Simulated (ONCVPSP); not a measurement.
**Building the ONCV potential for Fr (Z = 87) (PBE, scalar-relativistic).**

```
Element                 : francium (Fr)
Generator               : ONCVPSP 4.0.1
Type                    : optimised norm-conserving Vanderbilt (ONCV)
Functional              : PBE
Relativity              : scalar-relativistic
Frozen core             : [Xe] 4f14 5d10
Valence charge          : 9
Reference configuration : 6s2 6p6 7s1
Partial waves           : 6s+7s: rc 2.80 bohr, ncon 3, nbas 7, qcut 4 1/bohr, 2 projectors; 6p: rc 2.65 bohr, ncon 4, nbas 7, qcut 6.2 1/bohr, 2 projectors, debl 2.4 Ha; d scattering state at 0.44 Ha: rc 3.60 bohr, ncon 4, nbas 8, qcut 2.9 1/bohr, 2 projectors, debl 2.2 Ha
Local potential         : polynomial inside 1.95 bohr (lpopt 3, dvloc0 0 Ha)
Core correction         : none
```

In the d channel the program set the typed energies aside and used 0.050, 2.250 Ha.

- Cutoffs needed: 9.8 Ha and 12 Ha (the cutoffs (Ha) at which the residual kinetic energy of the hardest occupied pseudo-wave falls to 1 and 0.1 mHa per electron)
- Ghost test: no bound ghost flagged; GHOST(+) flagged for s at 58.6 eV
- Largest excitation error: -154 meV (all-electron minus pseudo) for 6s1 6p6 7s1, out of 4 test configurations

Cost: the ONCVPSP run behind this took 3.9 s of wall time on one thread (processor not recorded).
